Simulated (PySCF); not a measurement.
Static polarisabilities and like-pair C6 coefficients by linear response at wB97X-D/def2-SVPD (PySCF, frozen core in the response, non-relativistic, gas phase), PBE0-D3(BJ)/def2-SVP geometries, one conformer each; atomic units unless stated. Spin–orbit coupling is left out although an atom past zinc is present.

| label | species | α | C6 |
| --- | --- | --- | --- |
| P | `FC(F)[C@]12C[C@@H]3[C@H](C1)[C@@H]32` | 73.7 | 2597 |
| Q | `[SiH3][SiH2]Br` | 80.7 | 2129 |
| R | `Fc1cccc2cscc12` | 111.7 | 4344 |
| S | `CB(O)OC(C)C` | 71.9 | 2346 |
| T | `C1CC[C@H]2C[C@H]2C1` | 76.9 | 2674 |
| U | `C(C=C)(C(C)C)=C` | 88.8 | 3069 |

Problem. Estimate the unlike-pair coefficients by the rule C6(AB) = 2·C6(AA)·C6(BB) / [C6(AA)·αB/αA + C6(BB)·αA/αB], and compare with the geometric mean, for PQ, PT, PU, QS, RT, RU, ST and TU.

Solution. 
```tsv
pair	combination rule	geometric mean	ratio
PQ	2309	2351	0.982
PT	2634	2635	1.000
PU	2808	2823	0.995
QS	2205	2235	0.987
RT	3380	3408	0.992
RU	3646	3652	0.998
ST	2505	2505	1.000
TU	2857	2865	0.997
```

The rule is exact for one-pole polarisabilities and never exceeds the geometric mean; the two meet where both partners have the same effective excitation energy. These unlike-pair values are estimates, not computed integrals.

Run times: 6 timed runs behind this (TDDFT wB97X-D/def2-SVPD; inputs of 8 to 19 atoms) needed 11 s to 2.4 min of wall time each (median 72 s), on one thread (processor not recorded).
